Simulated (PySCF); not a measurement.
C₄H₉In, singlet, at a GFN2-xTB geometry (such geometries of metal compounds can be far from the true shape) (core potentials on In).

PySCF was given this input:
```python
from pyscf import gto, scf

mol = gto.Mole()
mol.atom = '''
    In    0.15745069    0.35158457    0.18519529
    H     0.32336077    2.07798634    0.57787079
    C    -1.51137333   -0.24105917   -1.21876424
    C    -2.25283302    1.00507919   -1.68384786
    H    -2.18675725   -0.92467499   -0.69735043
    H    -1.08436373   -0.78175970   -2.06761658
    H    -1.57651431    1.68136976   -2.21109500
    H    -2.66877466    1.54615767   -0.83112841
    H    -3.07292076    0.74792733   -2.35803195
    C     1.64771749   -1.00055733    1.15276538
    C     1.61109540   -2.30290693    0.92608992
    H     2.40723465   -0.58989472    1.81294889
    H     2.31028466   -3.00387862    1.37014372
    H     0.86572742   -2.74421156    0.27223023
'''
mol.basis = 'def2-svpd'
mol.ecp = {'In': 'def2-svpd'}
mol.verbose = 4
mol.max_memory = 1800
mol.build()

mf = scf.RHF(mol)
mf = mf.density_fit(auxbasis='def2-universal-jkfit')
mf.kernel()
```

Problem. Predict the HOMO energy from DF-HF/def2-SVPD (PySCF).

Solution. -9.51 eV

Problem. Predict the number of basis functions from DF-HF/def2-SVPD.

Solution. 184

Problem. What is the computed HOMO-LUMO gap (DF-HF/def2-SVPD)?

Solution. 10.61 eV

Problem. Predict the dipole moment from DF-HF/def2-SVPD.

Solution. 0.93 D
